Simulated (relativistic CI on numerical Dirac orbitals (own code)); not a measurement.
Calculated at this level of theory: Dirac-Coulomb-Breit CI, orbitals from a KLI potential per configuration, model QED (radiative potential, 1s self-energy scaled to tabulated hydrogen-like ionisation energies), unscaled Slater integrals (own radial code, finite nucleus).

The strongest absorption lines from the ground level of an ion, among the configurations computed and to levels below about 3990 eV (vacuum wavelength in nm, gf): 0.31954 (0.61), 0.32278 (0.71), 0.32501 (1.3), 0.33781 (0.73), 0.35522 (0.75), 0.35645 (0.48), 1.5780 (1.5), 1.6557 (0.51).

**Question.** Which ion is it?
A. Cm⁶⁸⁺
B. Cm⁷⁰⁺
C. No⁷⁶⁺
D. Cm⁷²⁺

**Answer.** B. Cm⁷⁰⁺ has 26 electrons and the ground level 3s2.3p6.3d8 3F_4; the strongest line goes to 3s2.3p5.3d9 3D°_3. The pattern of lines fixes the number of electrons, and along that sequence the line energies rise steadily with the charge (about as its square where n changes within one kind of shell, about linearly where n is kept but much faster in heavy ions where fine structure, which grows about as Z⁴, sets the gap, and irregularly where shells cross), which fixes Z. Configurations outside the model, such as inner-shell arrays, can give stronger lines. At this charge energies of transitions that change n are usually good to better than 1 %, and those within a shell (Δn = 0) to a few per cent.

LS names give the leading component of a level, which can be under half, so a name can repeat, a term be missing and a line seem to break the LS rules.

Run time: the calculation behind this took 1.1 s of wall time on one thread (processor not recorded).
